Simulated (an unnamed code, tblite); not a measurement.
Cost and result up the ladder for TaCl2Me3 (C₃H₉Cl₂Ta) (15 atoms). Charge 0, multiplicity 1. Geometry: PBE0-D4/def2-SVP.

```xyz
15

Ta    0.004    0.005    0.009
Cl    1.000    0.960    1.896
Cl   -0.991   -0.953   -1.878
C    -1.005    1.851   -0.408
H    -0.356    2.408   -1.110
H    -1.145    2.468    0.493
H    -1.979    1.692   -0.897
C    -0.937   -1.480    1.237
H    -1.034   -2.447    0.719
H    -1.956   -1.105    1.454
H    -0.415   -1.630    2.195
C     1.944   -0.369   -0.827
H     2.250   -1.369   -0.466
H     2.694    0.362   -0.488
H     1.928   -0.393   -1.928
```

The unnamed code on 4 threads of Arm Neoverse V1 on a shared host; xTB runs through tblite on one thread. Times are rough, summed over both states, and most runs start from the orbitals of an earlier one. PBE0-D4/def2-TZVP serves as the yardstick here, not as an exact answer. The other state is a triplet.

In the def2 sets Ta takes a core potential; there is no spin–orbit coupling. The xTB rows come from tblite.

Run but left out: PBE-D4/def2-TZVP (triplet: an occupied level 0.02 eV above an empty one).

xTB has no spin-polarisation term.

| level | functions | vertical triplet (eV) | difference from PBE0-D4/def2-TZVP (eV) |
| --- | --- | --- | --- |
| r2SCAN-D4/def2-TZVP | 261 | 3.66 | -0.06 |
| GFN1-xTB | 57 | 2.56 | -1.16 |
| GFN2-xTB | 48 | 2.53 | -1.20 |
| PBE0-D4/def2-TZVP | 261 | 3.72 | 0.00 |

Estimate how long each takes.

PBE0-D4/def2-TZVP 48 s; r2SCAN-D4/def2-TZVP 58 s. On shared hardware such times vary by a factor of up to 3.

Wall time of the runs with 15 atoms in the input: PBE0-D4/def2-TZVP single point in the unnamed code (2 runs), 7 to 41 s each on 4 threads; r2SCAN-D4/def2-TZVP single point in the unnamed code (2 runs), 8.5 to 49 s each on 4 threads. They ran on Arm Neoverse V1. Each time covers all that its run computed. The machines were shared with other jobs. The unnamed code was a development build.
